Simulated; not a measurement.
Reaction (redistribution): `[NH2][InH][NH2]` + `C[N](C)[In]([OH])[Cl]` → `C[N](C)[In]([NH2])[NH2]` + `[OH][InH][Cl]`

Calculated with an electronic-structure code (gas phase, PBE0-D4/def2-TZVP geometries, no zero-point term in ΔE). CCSD(T)/CBS adds triple-zeta CCSD(T) − MP2 to the extrapolated MP2 energy (def2 sets, frozen cores). DFT in def2-TZVPP. B3LYP here is the variant with VWN-RPA as its local correlation; programs differ in this. Elements past krypton have def2 core potentials. For In outer-core shells are correlated without core-valence functions, which leaves a few kJ/mol of doubt a bond. One conformer a species, not always the lowest.

| level | ΔE (kcal/mol) | difference from CCSD(T)/CBS |
| --- | --- | --- |
| PBE-D4 | 0.4 | -0.4 |
| r2SCAN-D4 | 0.6 | -0.2 |
| PBE0-D4 | 0.6 | -0.2 |
| B3LYP-D4 | 0.6 | -0.2 |
| ωB97X-V | 0.9 | 0.1 |
| ωB97M-V | 0.7 | -0.1 |
| B2PLYP | 0.9 | 0.1 |
| PBE | 0.6 | -0.2 |
| r2SCAN | 0.6 | -0.2 |
| PBE0 | 0.7 | -0.1 |
| B3LYP | 0.8 | 0.0 |
| HF/def2-TZVPP | 1.2 | 0.4 |
| MP2/def2-TZVPP | 1.0 | 0.2 |
| SCS-MP2/def2-TZVPP | 1.0 | 0.2 |
| CCSD/def2-TZVPP | 0.8 | 0.0 |
| CCSD(T)/def2-TZVPP | 0.7 | -0.1 |
| HF/def2-QZVPP | 1.2 | 0.4 |
| MP2/def2-QZVPP | 1.0 | 0.2 |
| SCS-MP2/def2-QZVPP | 1.0 | 0.2 |
| HF/CBS(def2) | 1.2 | 0.4 |
| MP2/CBS(def2) | 1.0 | 0.2 |
| CCSD/CBS(def2) | 0.8 | 0.0 |
| CCSD(T)/CBS | 0.8 | 0 |

Largest T1 diagnostic among the species: 0.015.

CCSD(T)/CBS has its own doubt, a few kJ/mol and more with outer-core shells, so smaller differences from it don't rank the levels.

Wall-clock times of runs on species here (5 to 16 atoms): PBE0-D4/def2-TZVPP single point (4 runs), 1.4 to 8 s each on 2 threads, plus one NVIDIA H100 GPU for 2 of the runs; PBE0-D4/def2-TZVP vibrational analysis (3 runs), 51 s to 2.5 min each on 2 threads, plus one NVIDIA H100 GPU for one of the runs. The processor was AMD EPYC 7R13 (where recorded). Some hosts and some GPUs were shared with other jobs. The program was a development build.
